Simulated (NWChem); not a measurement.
System: C$_{2}$H$_{9}$BO; SMILES of its parts B.COC

Here is an NWChem input.

```
start job
memory heap 200 mb stack 900 mb global 1100 mb
geometry units angstroms
  B      1.312146    -0.461119     0.718551
  H      1.202773    -1.590873     1.060295
  H      2.242965    -0.265990     0.011088
  H      1.209353     0.324811     1.609140
  C      0.015495     1.086258    -0.828258
  O     -0.000021    -0.211013    -0.265680
  C     -1.212348    -0.477634     0.410227
  H     -0.057964     1.856704    -0.054028
  H      0.962630     1.198268    -1.350809
  H     -0.813784     1.192956    -1.534124
  H     -2.051851    -0.383958    -0.285327
  H     -1.355543     0.203988     1.254798
  H     -1.153682    -1.497260     0.783848
end
basis spherical
  * library def2-svp
end
dft
  xc xpbe96 cpbe96
  disp vdw 4
  iterations 150
end
driver
  maxiter 120
end
task dft optimize
task dft freq
```

The level has its own optimisation; frequencies are unscaled.

Problem. Predict the main results of this run. (PBE-D3(BJ)/def2-SVP.) Quantities: r B–O (Å); r C–O (Å); highest harmonic frequency (cm⁻¹); lowest (cm⁻¹); zero-point energy (kcal/mol); dipole (D).

Solution. 
| Quantity | Value |
|---|---|
| r B–O (Å) | 1.651 |
| r C–O (Å) | 1.437 |
| highest harmonic frequency (cm⁻¹) | 3129 |
| lowest (cm⁻¹) | 166 |
| zero-point energy (kcal/mol) | 68.5 |
| dipole (D) | 4.86 |
